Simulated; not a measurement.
Results of a calculation; reference values are marked as such.
Zr II, 39 electrons, occupied as [Kr] 4d2 5s1 (the NIST ground configuration). Code: a radial shooting solver on a logarithmic mesh with Libxc functionals. Model: scalar-relativistic Kohn-Sham, SCAN, spin-unpolarised, spherical densities, finite nucleus; meta-GGA in the generalised Kohn-Sham scheme; Fermi nuclear charge, rms radius 4.2694 fm.

Local quantities along the radius. ELF = 1/(1 + alpha^2) is the electron localisation function; alpha = (tau - tau_W)/tau_unif compares the Pauli kinetic energy density with that of the uniform gas. tau is taken from the large components.

r (bohr)	ELF	alpha
0.001449	1.000	0.02097
0.001932	1.000	0.02118
0.002577	1.000	0.02200
0.003437	0.999	0.02363
0.004584	0.999	0.02644
0.006114	0.999	0.03109
0.008154	0.998	0.03892
0.01088	0.997	0.05282
0.01462	0.994	0.08048
0.0195	0.981	0.1382
0.02601	0.930	0.2747
0.03469	0.728	0.6109
0.04627	0.393	1.244
0.06172	0.318	1.465
0.08231	0.549	0.9058
0.1098	0.762	0.5591
0.1464	0.713	0.6351
0.1953	0.357	1.341
0.2605	0.340	1.393
0.3474	0.696	0.6614
0.4634	0.772	0.5438
0.618	0.471	1.060
0.8243	0.196	2.028
1.099	0.657	0.7227
1.478	0.754	0.5719
1.971	0.389	1.254
2.629	0.134	2.547
3.507	0.207	1.956
4.678	0.258	1.695
6.239	0.089	3.196
8.321	0.006	13.39

On this mesh the ELF has minima near r = 0.053, 0.23, 0.82, 2.6 bohr, which separate the shells, and maxima near 0.13 (0.77), 0.40 (0.77), 1.3 (0.78), 4.1 (0.27).

Cost: the calculation behind this took 0.15 s on one thread of Arm Neoverse N1. The host was shared with other jobs.
